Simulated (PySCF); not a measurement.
# From computed data to an observable: chemical shift, span and skew from a shielding tensor

Al(F)(OH)2(HOMe) (CH₆AlFO₃), SMILES CO.[OH][Al]([OH])[F] (of its parts, which are bonded in the computed structure), neutral, multiplicity 1. Atoms are numbered in the order given.

```xyz
12

Al    -0.0941     0.5610    -0.2618
F      1.1922     1.6195    -0.4515
O     -1.0489     0.7846     1.1469
H     -1.0684     1.6107     1.6298
O     -0.7712    -0.1024    -1.7069
H     -0.9504     0.3863    -2.5095
C      0.2737    -1.9380     1.3025
O      0.5718    -1.2148     0.1095
H     -0.7470    -2.3443     1.2668
H      0.3285    -1.2202     2.1278
H      1.0074    -2.7447     1.4382
H      0.2677    -1.6679    -0.6963
```
Charge 0, spin multiplicity 1.

The structure is a stationary point at PBE0-D3(BJ)/def2-SVP. Other conformers were not sampled.

GIAO shieldings from HF/pcSseg-1 (PySCF), non-relativistic, no solvent. The symmetric part of the tensor of C7 has the principal values 113.0, 120.0, 185.5 ppm. The same nucleus in TMS has σ = 192.6 ppm at this level (PySCF, at its B3LYP-D3(BJ)/def2-TZVP geometry).

Problem. Work out the isotropic shielding, the ¹³C shift against TMS, the span and the skew.

Solution. 
σ(iso) = (σ11 + σ22 + σ33)/3 = 139.5 ppm. δ = σ(ref) − σ(iso) = 192.6 − (139.5) = 53.1 ppm.
Span Ω = σ33 − σ11 = 72.5 ppm. Skew κ = 3(σ(iso) − σ22)/Ω = 0.81. Tumbling in solution averages the tensor to δ; in a static solid the shielding alone would spread this spin-1/2 line over Ω.
